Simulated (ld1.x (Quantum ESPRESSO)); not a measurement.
Pseudopotential generation for Ge: RRKJ, PBEsol, scalar-relativistic.

ld1.x (Quantum ESPRESSO) 7.5 was run on this input:

```
&input
   title='Ge', zed=32., rel=1, dft='PBESOL', iswitch=3,
   config='[Ar] 3d10 4s2 4p0',
   nld=3, rlderiv=1.80, eminld=-6.0, emaxld=5.0, deld=0.02
 /
 &inputp
   pseudotype=2, tm=.false., lloc=2,
   nlcc=.false.,
   file_pseudopw='Ge.UPF', file_wfcaegen='ae.wfc', file_wfcncgen='nc.wfc', file_beta='beta', file_chi='chi'
 /
3
4S  1  0   2.00   0.00  1.65  1.65  0.0
4P  2  1   0.00   0.00  1.45  1.45  0.0
3D  3  2  10.00   0.00  0.70  0.70  0.0
 &test
   configts(1)='3d10 4s2 4p0'
 /
```

Command:

```bash
ld1.x < Ge.in > Ge.out
```

Output (shortened: banner, matrices, multipoles, cross overlaps and the repeated all-electron block are left out):

```
[... start of the log left out ...]
     final scf error:  8.9E-15 reached in  36 iterations

     Etot =   -4192.906700 Ry,   -2096.453350 Ha,  -57047.401848 eV

     Ekin =    4268.551798 Ry,    2134.275899 Ha,   58076.605843 eV
     Encl =  -10065.360057 Ry,   -5032.680029 Ha, -136946.200112 eV
     Eh   =    1758.805190 Ry,     879.402595 Ha,   23929.763684 eV
     Exc  =    -154.903631 Ry,     -77.451815 Ha,   -2107.571263 eV

     normalization and overlap integrals

     s(1S/1S) =  1.000000  <r> =   0.0470  <r2> =    0.0030  r(max) =   0.0309
     s(2S/2S) =  1.000000  <r> =   0.2102  <r2> =    0.0521  r(max) =   0.1754
     s(2P/2P) =  1.000000  <r> =   0.1838  <r2> =    0.0414  r(max) =   0.1418
     s(3S/3S) =  1.000000  <r> =   0.6247  <r2> =    0.4503  r(max) =   0.5402
     s(3P/3P) =  1.000000  <r> =   0.6473  <r2> =    0.4933  r(max) =   0.5402
     s(3D/3D) =  1.000000  <r> =   0.7318  <r2> =    0.6838  r(max) =   0.5012
     s(4S/4S) =  1.000000  <r> =   1.9371  <r2> =    4.2680  r(max) =   1.6641
     s(4P/4P) =  1.000000  <r> =   2.3208  <r2> =    6.1700  r(max) =   1.9577

     ------------------------ End of All-electron run ------------------------

     --------------------- Generating NC pseudopotential ---------------------

      Generating local pot.: lloc=2, matching radius rcloc =   0.7000

      Wfc   4S  rcut= 1.664  Estimated cut-off energy=       44.53 Ry
     l=   0 Node at 0.46499162
      This function has    1 nodes for 0 < r <    1.664

 %%%%%%%%%%%%%%%%%%%%%%%%%%%%%%%%%%%%%%%%%%%%%%%%%%%%%%%%%%%%%%%%%%%%%%%%%%%%%%
     Error in routine compute_phi (1):
     phi has nodes before r_c
 %%%%%%%%%%%%%%%%%%%%%%%%%%%%%%%%%%%%%%%%%%%%%%%%%%%%%%%%%%%%%%%%%%%%%%%%%%%%%%

     stopping ...
```

The run stopped because the RRKJ expansion in Bessel functions gave a pseudo-wave with a node inside its radius.

The run took about 0.13 s on one core of a shared server CPU.
